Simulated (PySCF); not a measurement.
**Electronic absorption of MgMe(SMe)**

MgMe(SMe), C₂H₆MgS.
SMILES: `[CH3][Mg][S]C`

Computed with PySCF 2.14.0, density-fitted response routines, TDDFT PBE0/def2-SVPD, vertical, gas phase, core orbitals frozen in the response. Geometry: PBE0-D3(BJ)/def2-SVP; no solvent, vibrations or thermal averaging.

```csv
state,E (eV),λ (nm),f,"main configurations (H = HOMO, L = LUMO)"
S1,4.28,289.9,0.026,H→L (97%)
S2,4.51,274.8,0.0055,H→L+1 (96%)
S3,5.01,247.5,0.037,"H-1→L (48%), H→L+2 (37%), H-1→L+1 (13%)"
S4,5.16,240.1,0.022,"H-1→L+1 (85%), H→L+2 (9%)"
S5,5.43,228.4,0.360,"H→L+2 (50%), H-1→L (45%)"
S6,5.57,222.6,0.0041,H-1→L+2 (97%)
S7,5.98,207.5,0.037,H-2→L (92%)
S8,6.07,204.4,0.018,H→L+3 (94%)
S9,6.15,201.5,0.038,H-2→L+1 (96%)
S10,6.47,191.8,0.0089,"H→L+4 (62%), H→L+5 (22%)"
```

Triplets, Tamm–Dancoff:

| state | E (eV) | λ (nm) | main configurations (H = HOMO, L = LUMO) |
| --- | --- | --- | --- |
| T1 | 4.05 | 306.2 | H→L (95%) |
| T2 | 4.28 | 289.8 | H→L+1 (92%) |
| T3 | 4.38 | 282.8 | H-1→L (91%) |
| T4 | 4.73 | 262.2 | H→L+2 (81%) |

The lowest singlet lies at 4.28 eV (290 nm, ultraviolet) and is weak; its leading configuration is HOMO→LUMO (97%). The most intense listed level is S5 at 5.43 eV (228 nm, f = 0.360), 1.15 eV above S1. Löwdin shares by element: HOMO sulfur 74%, carbon 12% or more, magnesium 9%; LUMO magnesium 60%, sulfur 16%, carbon 15%. Of the 10 states listed, 7 reach f = 0.01 and none stays under 0.0005. The listed states span 2.19 eV, and the widest gap between neighbours is 0.50 eV (S2 to S3). Orbital energies (eV): HOMO-3 -9.96, HOMO-2 -7.86, HOMO-1 -6.93, HOMO -6.35, LUMO -0.88, LUMO+1 -0.58, LUMO+2 -0.16. The vertical ionisation energy (ΔSCF) is 8.52 eV, 2.05 eV above S10. Singlets were solved by full linear response, triplets in the Tamm–Dancoff approximation.

Run time: the TDDFT PBE0/def2-SVPD run behind this (10 atoms in its input) took 44 s (wall time) on one thread (processor not recorded).
